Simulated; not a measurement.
Cf86+, configuration [Ne] 3s2.

All-electron calculation, scalar-relativistic Kohn-Sham, LDA (Slater exchange, VWN5 correlation), spin-polarised, spherical densities, finite nucleus; Fermi nuclear charge, rms radius 5.84 fm (estimated from 0.836 A^(1/3) + 0.57 fm). Program: a radial shooting solver on a logarithmic mesh with Libxc functionals.

Energy parts (hartree):
total: -22019.5078
kinetic: 28438.5643
electron-nucleus: -51623.7820
Hartree: 1363.4582
exchange-correlation: -197.7483

Orbitals (lengths in bohr, moments of r in powers of bohr):
orbital  occ.  eigenvalue (hartree)       <r^4>
1s          2             -5306.217   1.387e-07
2s          2             -1268.372  0.00001744
2p          6             -1089.829  0.00001654
3s          2             -516.6662   0.0004761

The highest occupied level is 3s at -14059.2 eV. The electron density at the nucleus is 1.141e+07 e/bohr^3 (large components only).

Cost: the run behind this took 0.1 s of wall time on one thread (processor not recorded).
